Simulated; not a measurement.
cis-Ni(acnac)2 (C10H16N2NiO2), relaxed as a triplet with UKS PBE-D4/def2-SVP, starting from the PBE-D4/def2-SVP geometry of the neutral singlet. Force threshold 0.03 eV/Å.

The name describes the singlet; other states may take another shape. At PBE-D4/def2-SVP a singlet of charge 0 lies 0.93 eV below the triplet, each at its own geometry.

Start:

Cartesian coordinates in Å:
```
Ni 0.014 -0.024 -0.042
O 0.986 0.354 -1.594
C 1.523 1.471 -1.938
C 2.243 1.438 -3.267
C 1.475 2.653 -1.180
C 0.812 2.727 0.067
C 0.800 4.034 0.829
N 0.189 1.684 0.607
H 2.691 2.414 -3.530
H 3.039 0.666 -3.239
H 1.536 1.133 -4.065
H 1.969 3.553 -1.568
H 1.352 4.827 0.292
H 1.264 3.910 1.831
H -0.240 4.387 0.989
H -0.241 1.905 1.514
O -0.102 -1.733 -0.791
C -0.691 -2.768 -0.309
C -0.590 -4.007 -1.171
C -1.380 -2.805 0.916
C -1.492 -1.672 1.755
C -2.247 -1.783 3.062
N -0.955 -0.496 1.443
H -1.125 -4.870 -0.735
H -1.001 -3.791 -2.178
H 0.477 -4.273 -1.315
H -1.848 -3.744 1.235
H -2.674 -2.793 3.203
H -3.079 -1.049 3.100
H -1.578 -1.569 3.921
H -1.129 0.222 2.158
```

Task: Estimate the energy that the relaxation releases and the steps that it takes.

Result: 0.31 eV, in 7 steps; 53 s on 2 threads of AMD EPYC 7R13 on a shared host and a share (18 GiB) of an NVIDIA H100 80GB HBM3. No frequencies were taken in this run, so the end may be a saddle point.

Task: Does the start keep its bonding and symmetry?

Result: By distances, no bond broke or formed. The bond that changes most is Ni1–N23, from 1.84 to 1.93 Å (atoms count from 1). Point group C2v at the start, C2v at the end, both within 0.05 Å.

Task: Predict the relaxed structure.

Result: 
```xyz
31

Ni    0.0032   -0.0031   -0.0044
O     1.0117    0.4195   -1.6318
C     1.5494    1.5258   -1.9765
C     2.2785    1.5181   -3.3050
C     1.5045    2.7160   -1.2111
C     0.8618    2.8299    0.0441
C     0.8893    4.1651    0.7599
N     0.2312    1.8064    0.6232
H     2.7257    2.4970   -3.5601
H     3.0766    0.7478   -3.2800
H     1.5765    1.2166   -4.1093
H     2.0017    3.6089   -1.6140
H     1.4487    4.9328    0.1939
H     1.3611    4.0604    1.7597
H    -0.1431    4.5406    0.9224
H    -0.1708    2.0819    1.5305
O    -0.1153   -1.8077   -0.7620
C    -0.7052   -2.8378   -0.2902
C    -0.6236   -4.0905   -1.1392
C    -1.4069   -2.8717    0.9390
C    -1.5512   -1.7602    1.8025
C    -2.3250   -1.9344    3.0935
N    -1.0300   -0.5636    1.5251
H    -1.1559   -4.9517   -0.6940
H    -1.0451   -3.8800   -2.1436
H     0.4408   -4.3612   -1.2961
H    -1.8711   -3.8196    1.2434
H    -2.7365   -2.9550    3.2011
H    -3.1686   -1.2140    3.1416
H    -1.6712   -1.7327    3.9683
H    -1.2416    0.1164    2.2690
```
Bond lengths: 8 × C–C 1.41 to 1.52 Å; 2 × C–N 1.33 Å; 2 × Ni–O 1.96 Å; 2 × N–Ni 1.93 Å; 2 × C–O 1.28 Å; 14 × C–H 1.10 to 1.11 Å; 2 × H–N 1.03 Å.
